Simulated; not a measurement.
Ligand exchange: C3H7Br + GeH2(CH3)Cl → C3H7Cl + GeH2(CH3)Br

Species: C3H7Br (1-bromopropane) `CCCBr`, singlet; GeH2(CH3)Cl, singlet; C3H7Cl (1-chloropropane) `CCCCl`, singlet; GeH2(CH3)Br, singlet. The partners trade Br for Cl: C–Br and Ge–Cl bonds give way to C–Cl and Ge–Br.

Shapes, held fixed at every level: PBE0-D4/def2-TZVP. Flexible molecules stand in one conformer, not always the lowest. Programs: an electronic-structure code. Electronic energies: no zero-point or thermal term.

Question: Estimate ΔE of this reaction.

Answer: The highest level, CCSD(T)/def2-TZVPP, gives ΔE = +2.2 kJ/mol; the levels span -2.9 to +2.9. That is about zero within the method's error. They disagree on the sign: 3 of 7 are positive. The column of differences is taken from that level and isn't an error. No measured value is set beside it here. Relativity is left out for Br, Ge. Outer-core shells of Br, Ge are correlated in most correlated rows, in sets that cover them unevenly. Core time is wall time times threads, on shared x86 and Arm servers, and rough.

| level | kind | ΔE (kJ/mol) | less CCSD(T)/def2-TZVPP | core time (sum over the molecules) |
| --- | --- | --- | --- | --- |
| HF/def2-TZVPP | Hartree–Fock | -2.9 | -5.1 | – |
| B3LYP-D4/def2-TZVPP | global hybrid | -0.5 | -2.7 | 49 s |
| PBE0-D4/def2-TZVPP | global hybrid | -2.3 | -4.5 | 31 s |
| wB97M-V/def2-TZVPP | range-separated hybrid | -1.1 | -3.3 | 2 min |
| B2PLYP/def2-TZVPP | double hybrid | +0.3 | -1.9 | 58 s |
| MP2/def2-TZVPP | perturbation theory | +2.9 | +0.7 | – |
| CCSD(T)/def2-TZVPP | coupled cluster or CI | +2.2 | 0.0 | 22 min |

Cost: 24 timed runs behind this (inputs of 8 to 11 atoms) needed 2.3 s to 7.6 min of wall time each (median 8.3 s), on 1 to 4 threads of Arm Neoverse V1 or Arm Neoverse V2 (where recorded). Among them: PBE0-D4/def2-TZVPP single point (4 runs), 2.3 to 4.2 s each on 2 to 4 threads; CCSD(T)/def2-TZVPP single point (4 runs), 80 s to 7.6 min each on 2 to 4 threads. Each time covers all that its run computed. Some hosts were shared with other jobs. The program was a development build.
